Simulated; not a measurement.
Consider the formal exchange of groups at the Al–C bond: `C[CH]([SiH3])[AlH][AlH2]` + `CCCCl` → `C[CH2][AlH][AlH2]` + `CC([SiH3])CCl`.

Calculated with an electronic-structure code (gas phase, PBE0-D4/def2-TZVP geometries, no zero-point term in ΔE). CBS: MP2 limit from def2 TZ/QZ plus the TZ coupled-cluster correction, frozen cores. Functionals use def2-TZVPP. Each species was taken in one conformer, which may not be the lowest.

```
                   species  PBE energy (Eh)
`C[CH]([SiH3])[AlH][AlH2]`       -856.03725
                   `CCCCl`       -578.43622
       `C[CH2][AlH][AlH2]`       -565.48914
           `CC([SiH3])CCl`       -868.97746
```

Problem. Work out ΔE.

Solution. ΔE = (-565.48914) + (-868.97746) − (-856.03725) − (-578.43622) = 0.00687 Eh = +0.19 eV. CCSD(T)/CBS gives +0.21 eV.

Largest T1 diagnostic among the species: 0.011.

Wall-clock times of runs on species here: CCSD(T)/def2-TZVPP single point (4 runs), 7.6 to 16 min each. They ran on 2 to 4 threads of Arm Neoverse V1 or Arm Neoverse V2. Shared hosts; development build.
